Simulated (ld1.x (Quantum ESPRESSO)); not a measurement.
**Fm (Z = 100) PAW: all-electron and pseudo phase curves**

Fm, PAW, made with ld1.x (Quantum ESPRESSO) 7.5 (PBE, fully relativistic). Core [Xe] 4f14 5d10, reference 5f12 6s2 6p6 6d1 7s1 7p0. Waves: 6s (bound): rcut 2.15, rcutus 2.55 bohr; 7s (bound): rcut 2.15, rcutus 2.55 bohr; 6p (bound): rcut 2.10, rcutus 2.40 bohr; 7p (bound, empty): rcut 2.10, rcutus 2.40 bohr; 6d (bound): rcut 2.00, rcutus 2.55 bohr; 6d channel at 0.5 Ry: rcut 2.00, rcutus 2.55 bohr; 5f (bound): rcut 0.85, rcutus 1.05 bohr; 5f channel at 0.35 Ry: rcut 0.85, rcutus 1.05 bohr. Local part: all-electron potential smoothed inside 1.00 bohr (lloc = -2). Core correction: Bessel-smoothed model core, default radius (core density twice the valence density). Augmentation charge: BG, radius 0.80 bohr.

Open shells are filled in proportion to 2j + 1 (rel_dist='average').

The phase is arctan(r·u′/u) with u = r·R(r), unwrapped; energies in Ry, scanned from -6 to 5 Ry. A pole is an energy at which the radial function vanishes at the test radius. The pseudo phase is shifted by a multiple of π to meet the all-electron one at the reference energy, and phase errors are pseudo minus all-electron; the curves can meet again beyond the range given. Levels narrower than the energy grid can be missing from the lists of poles.

```tsv
channel	radius (bohr)	reference energy (Ry)	poles, all-electron	poles, pseudo	unbroken range about the reference energy with phases within 0.05 rad	phase error 1 Ry above the reference energy (rad)
s	2.76	-0.31	-4.35, 2.86	-4.35, 3.81	below 2.9	+0.037
p1/2	2.76	-0.11	-2.56, 4.12	-2.55, -1.30, 0.92	-0.8 to 0.2	-1.528
p3/2	2.76	-0.07	-1.27	-3.23, -1.27	-2.9 to 1.3	+0.013
d3/2	2.76	-0.07	1.16	1.16, 4.37	below 3.0	-0.000
d5/2	2.76	-0.05	1.36	1.36, 3.81	below 2.9	-0.000
f5/2	2.76	-0.44	-0.38, 4.65	-0.38, 4.64	the whole range	+0.000
f7/2	2.76	-0.30	-0.22, 4.74	-0.22, 4.74	the whole range	+0.000
```

The ghost test of this file was not conclusive.

Phases in the p3/2 channel:

```csv
E (Ry),all-electron,pseudo
-6.00,1.410,4.544
-5.48,1.401,4.533
-4.96,1.389,4.518
-4.44,1.374,4.498
-3.92,1.355,4.464
-3.40,1.327,4.256
-2.88,1.278,1.326
-2.36,1.157,1.182
-1.84,0.043,0.067
-1.32,-1.547,-1.546
-0.80,-1.704,-1.703
-0.28,-1.787,-1.787
0.24,-1.874,-1.873
0.76,-2.005,-1.998
1.28,-2.283,-2.238
1.80,-3.055,-2.826
2.32,-3.999,-3.745
2.84,-4.358,-4.213
3.36,-4.506,-4.407
3.88,-4.587,-4.507
4.40,-4.639,-4.568
4.92,-4.677,-4.609
```

Time and hardware: the calculation behind this needed 3.4 s (wall time) on one thread (processor not recorded).
